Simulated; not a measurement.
Values are calculated unless marked as measured or tabulated.
Problem. Pa+, 90 electrons, occupied as [Rn] 5f2 7s2. Level of theory: Dirac Kohn-Sham, LDA (Slater exchange, Perdew-Wang correlation), spin-unpolarised, spherical densities, point nucleus; open shells fill j = l - 1/2 first (a radial shooting solver on a logarithmic mesh with Libxc functionals). Some entries of the table are withheld. Estimate them.

| orbital | occ. | eigenvalue (eV) | <r^2> (bohr^2) | r(max) (bohr) |
|---|---|---|---|---|
| 1s1/2 | 2 | -112717.1 | 0.0002698 | 0.008278 |
| 2s1/2 | 2 | -20969.80 | 0.003984 | 0.04936 |
| 2p1/2 | 2 | -20214.40 | 0.002752 | 0.03532 |
| 2p3/2 | 4 | -16590.56 | 0.003919 | 0.04414 |
| 3s1/2 | 2 | -5277.271 | 0.02578 | 0.1393 |
| 3p1/2 | 2 | (1) | 0.02319 | 0.1290 |
| 3p3/2 | 4 | (2) | 0.02934 | 0.1466 |
| 3d3/2 | 4 | -3556.168 | 0.02204 | 0.1127 |
| 3d5/2 | 6 | -3386.269 | 0.02368 | 0.1174 |
| 4s1/2 | 2 | -1338.519 | 0.1200 | 0.3102 |
| 4p1/2 | 2 | (3) | 0.1199 | 0.3062 |
| 4p3/2 | 4 | (4) | 0.1479 | 0.3406 |
| 4d3/2 | 4 | -722.9823 | 0.1478 | 0.3285 |
| 4d5/2 | 6 | -683.1461 | 0.1568 | 0.3384 |
| 4f5/2 | 6 | -360.2148 | 0.1519 | (5) |
| 4f7/2 | 8 | -349.9448 | 0.1564 | (6) |
| 5s1/2 | 2 | -300.3704 | 0.5206 | 0.6468 |
| 5p1/2 | 2 | -241.1706 | 0.5682 | 0.6665 |
| 5p3/2 | 4 | -190.5791 | 0.7029 | 0.7390 |
| 5d3/2 | 4 | -104.1790 | 0.9043 | 0.8029 |
| 5d5/2 | 6 | -96.7401 | 0.9636 | 0.8272 |
| 6s1/2 | 2 | -52.8486 | 2.542 | 1.384 |
| 6p1/2 | 2 | -35.8650 | 3.204 | 1.513 |
| 6p3/2 | 4 | -27.5351 | 4.154 | 1.708 |
| 7s1/2 | 2 | -9.9363 | 15.61 | 3.354 |
| 5f5/2 | 2 | -9.8537 | 2.963 | 1.105 |
| 5f7/2 | 0 | -9.1363 | 3.169 | 1.128 |

Solution. 
(1) 3p1/2 eigenvalue (eV): -4934.227
(2) 3p3/2 eigenvalue (eV): -4101.812
(3) 4p1/2 eigenvalue (eV): -1184.717
(4) 4p3/2 eigenvalue (eV): -968.6744
(5) 4f5/2 r(max) (bohr): 0.2884
(6) 4f7/2 r(max) (bohr): 0.2927

The calculation behind this needed 0.28 s of wall time on one thread (processor not recorded).
